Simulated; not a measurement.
A geometry optimisation was started from the structure below. [GaH2F2]−, start shape: square pyramidal cap; pre-relaxed with PBE0/def2-TZVPD. The geometry shown is the pre-relaxed one.

```xyz
5

Ga     0.0834     0.0834     0.0079
H      1.7296    -0.0632     0.0789
H     -0.0632     1.7296     0.0789
F     -1.7718     0.0221    -0.0828
F      0.0221    -1.7718    -0.0828
```
Charge -1, spin multiplicity 1.

Level of theory: frozen-core MP2/def2-TZVPD, restricted as run.

After 5 energy evaluations the energy has fallen by 0.05 kcal/mol and the intended bonds are there, in a shape that is four-coordinate with largest angles of 173° and 173°, trans F/H, F/H. The end point (C2v): first-order saddle, 583i cm⁻¹. The lowest imaginary mode moves mainly H2, H3. The symmetry of the start probably held the run here.
Displaced along the imaginary mode, the structure relaxes by a further 43.6 kcal/mol and now the bonds are those of the previous point, in a shape that is tetrahedral (now against before: Ga–H 1.60 against 1.64 Å; sorted bond angles differing by up to 65°). The end point (C2v): minimum.

Final geometry:
```xyz
5

Ga     0.0859     0.0859     0.0081
H      1.3219     0.0973    -1.0000
H     -0.0032     1.2214     1.1248
F     -1.4565     0.1386    -0.9819
F      0.0519    -1.5432     0.8489
```

Bonds are judged by distance (1.2 times the sum of covalent radii, 1.32 for bridging hydrogen, 1.5 where pieces are held stiffly; atoms across a flat four-ring of two O, N, S or halogen bridges, and doubly bridged s-block atoms, are not joined).
